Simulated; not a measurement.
**A family of molecules: the atomisation energy (no zero-point term)**

Gas-phase molecules, one atom swapped for its congeners: Ge(CH3)3F (trimethylgermyl fluoride); Ge(CH3)3Cl (chlorotrimethylgermane); Ge(CH3)3Br (bromotrimethylgermane). All are singlets with charge 0.

Shapes, held fixed at every level: PBE0-D4/def2-TZVP. Programs: an electronic-structure code. Values in eV.

Task: How should the atomisation energy change along the series?

Result: At CCSD(T)/def2-TZVPP the atomisation energy falls at every step, from 53.23 to 51.50 eV. Every level shows the same order. Relativity is left out for Br, Ge. Outer-core shells of Br, Ge are correlated, in sets that cover them unevenly. Spin-orbit coupling, which grows down the group, is left out (summed over each molecule's free atoms 0.15, 0.17, 0.28 eV). Coupled cluster in double- or triple-zeta sets underbinds by a few per cent against its basis-set limit.

```json
{"level": "HF/def2-SVP", "Ge(CH3)3F": "41.20", "Ge(CH3)3Cl": "40.43", "Ge(CH3)3Br": "40.00"}
{"level": "HF/def2-TZVPP", "Ge(CH3)3F": "40.93", "Ge(CH3)3Cl": "40.14", "Ge(CH3)3Br": "39.71"}
{"level": "SPW92/def2-TZVPP", "Ge(CH3)3F": "60.98", "Ge(CH3)3Cl": "59.34", "Ge(CH3)3Br": "58.83"}
{"level": "PBE-D4/def2-TZVPP", "Ge(CH3)3F": "54.69", "Ge(CH3)3Cl": "53.35", "Ge(CH3)3Br": "52.86"}
{"level": "r2SCAN0-D4/def2-TZVPP", "Ge(CH3)3F": "53.69", "Ge(CH3)3Cl": "52.59", "Ge(CH3)3Br": "52.13"}
{"level": "wB97X-V/def2-TZVPP", "Ge(CH3)3F": "54.25", "Ge(CH3)3Cl": "52.97", "Ge(CH3)3Br": "52.45"}
{"level": "CCSD(T)/def2-TZVPP", "Ge(CH3)3F": "53.23", "Ge(CH3)3Cl": "51.94", "Ge(CH3)3Br": "51.50"}
```

Cost: 18 timed runs behind this (inputs of 14 atoms) took 1.6 s to 15 min of wall time each (median 5.8 s), on 2 to 4 threads of AMD EPYC 7R13 or Arm Neoverse V2, plus one NVIDIA H100 GPU for 12 of the runs. The hosts and some GPUs were shared, and the program was a development build.
